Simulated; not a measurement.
Results of a calculation; reference values are marked as such.
Hg, 80 electrons, occupied as [Hg] (the NIST ground configuration). Code: a radial shooting solver on a logarithmic mesh with Libxc functionals. Model: scalar-relativistic Kohn-Sham, BLYP, spin-unpolarised, spherical densities, finite nucleus; Fermi nuclear charge, rms radius 5.4648 fm.

Normalised radial functions P(r) = r R(r), r in bohr:

r	5s	4f	5d
0.0007287	0.0688	0.0000	0.0000
0.0008483	0.0770	0.0000	0.0000
0.0009876	0.0861	0.0000	0.0000
0.00115	0.0959	0.0000	0.0000
0.001338	0.1066	0.0000	0.0000
0.001558	0.1181	0.0000	0.0000
0.001814	0.1303	0.0000	0.0000
0.002112	0.1432	0.0000	0.0001
0.002458	0.1565	0.0000	0.0001
0.002862	0.1700	0.0000	0.0001
0.003332	0.1833	0.0000	0.0002
0.003879	0.1959	0.0000	0.0003
0.004516	0.2070	0.0000	0.0005
0.005257	0.2158	0.0000	0.0007
0.00612	0.2212	0.0000	0.0011
0.007124	0.2219	0.0000	0.0017
0.008294	0.2163	0.0001	0.0025
0.009656	0.2028	0.0001	0.0037
0.01124	0.1797	0.0002	0.0054
0.01309	0.1456	0.0004	0.0080
0.01523	0.0993	0.0007	0.0117
0.01774	0.0406	0.0012	0.0169
0.02065	-0.0292	0.0020	0.0244
0.02404	-0.1069	0.0034	0.0346
0.02798	-0.1870	0.0058	0.0486
0.03257	-0.2609	0.0097	0.0671
0.03792	-0.3172	0.0161	0.0909
0.04415	-0.3428	0.0262	0.1205
0.05139	-0.3246	0.0420	0.1556
0.05983	-0.2532	0.0662	0.1947
0.06965	-0.1268	0.1024	0.2347
0.08109	0.0435	0.1550	0.2699
0.0944	0.2313	0.2287	0.2927
0.1099	0.3950	0.3283	0.2933
0.1279	0.4849	0.4570	0.2619
0.1489	0.4567	0.6149	0.1912
0.1734	0.2905	0.7969	0.0801
0.2019	0.0077	0.9916	-0.0625
0.235	-0.3229	1.1804	-0.2159
0.2736	-0.5977	1.3403	-0.3496
0.3185	-0.7103	1.4470	-0.4291
0.3708	-0.5942	1.4809	-0.4252
0.4316	-0.2549	1.4338	-0.3245
0.5025	0.2253	1.3115	-0.1350
0.585	0.7165	1.1312	0.1149
0.681	1.0890	0.9176	0.3831
0.7928	1.2598	0.6973	0.6240
0.9229	1.2170	0.4940	0.7999
1.074	1.0133	0.3243	0.8895
1.251	0.7363	0.1960	0.8920
1.456	0.4685	0.1083	0.8236
1.695	0.2605	0.0542	0.7093
1.973	0.1257	0.0244	0.5742
2.297	0.0519	0.0097	0.4386
2.675	0.0181	0.0034	0.3164
3.114	0.0052	0.0010	0.2150
3.625	0.0012	0.0002	0.1370
4.22	0.0002	0.0000	0.0812
4.912	0.0000	0.0000	0.0443
5.719	0.0000	0.0000	0.0219
6.658	0.0000	0.0000	0.0097
7.751	0.0000	0.0000	0.0037
9.023	0.0000	0.0000	0.0012

5s: eigenvalue -118.04 eV, 4 radial nodes at r = 0.0194, 0.0782, 0.203, 0.469 bohr, <r> = 0.901 bohr, 90 % of the charge inside 1.29 bohr. 4f: eigenvalue -95.753 eV, 0 radial nodes, <r> = 0.483 bohr, 90 % of the charge inside 0.772 bohr. 5d: eigenvalue -9.709 eV, 2 radial nodes at r = 0.189, 0.547 bohr, <r> = 1.50 bohr, 90 % of the charge inside 2.35 bohr.

Timing: the calculation behind this took 0.22 s on one thread (processor not recorded).
